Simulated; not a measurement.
Species: Ac V. Configuration: [Xe] 4f14 5d10 6p5 7p2 (not the ground configuration). Method: scalar-relativistic Kohn-Sham, SCAN, spin-polarised, spherical densities, finite nucleus; open shells are filled with parallel spins first (spin-orbit coupling, left out, can overturn this in heavy ions); meta-GGA in the generalised Kohn-Sham scheme; Fermi nuclear charge, rms radius 5.6697 fm; computed with a radial shooting solver on a logarithmic mesh with Libxc functionals.

Unscreened Slater integrals over Kohn-Sham orbitals (eV). They are taken over the spin-up orbitals.

\begin{tabular}{lr}
integral & value \\ \hline
F0(7p,7p) & 6.8227 \\
F2(7p,7p) & 3.8068 \\
F0(7p,6p) & 8.2661 \\
F2(7p,6p) & 2.7483 \\
G0(7p,6p) & 0.50343 \\
G2(7p,6p) & 0.72965 \\
F0(7p,5d) & 8.8898 \\
F2(7p,5d) & 1.5984 \\
G1(7p,5d) & 0.35670 \\
G3(7p,5d) & 0.37540 \\
F0(7p,5p) & 8.9976 \\
F2(7p,5p) & 1.3593 \\
G0(7p,5p) & 0.20235 \\
G2(7p,5p) & 0.29696 \\
F0(6p,6p) & 13.665 \\
F2(6p,6p) & 7.5311 \\
F0(6p,5d) & 16.434 \\
F2(6p,5d) & 5.8607 \\
G1(6p,5d) & 1.8674 \\
G3(6p,5d) & 1.7850 \\
F0(6p,5p) & 16.856 \\
F2(6p,5p) & 5.0546 \\
G0(6p,5p) & 0.91276 \\
G2(6p,5p) & 1.2685 \\
F0(5d,5d) & 25.714 \\
F2(5d,5d) & 13.658 \\
F4(5d,5d) & 9.2857 \\
F0(5d,5p) & 27.723 \\
F2(5d,5p) & 14.477 \\
G1(5d,5p) & 17.997 \\
G3(5d,5p) & 11.339 \\
F0(5p,5p) & 30.428 \\
F2(5p,5p) & 16.463 \\
\end{tabular}

Derived for the open shells (J is the average intra-shell exchange parameter used in DFT+U). 6p: J = F2/5 = 1.506 eV. 7p: J = F2/5 = 0.7614 eV.

Run time: the run behind this took 0.32 s on one thread (processor not recorded).
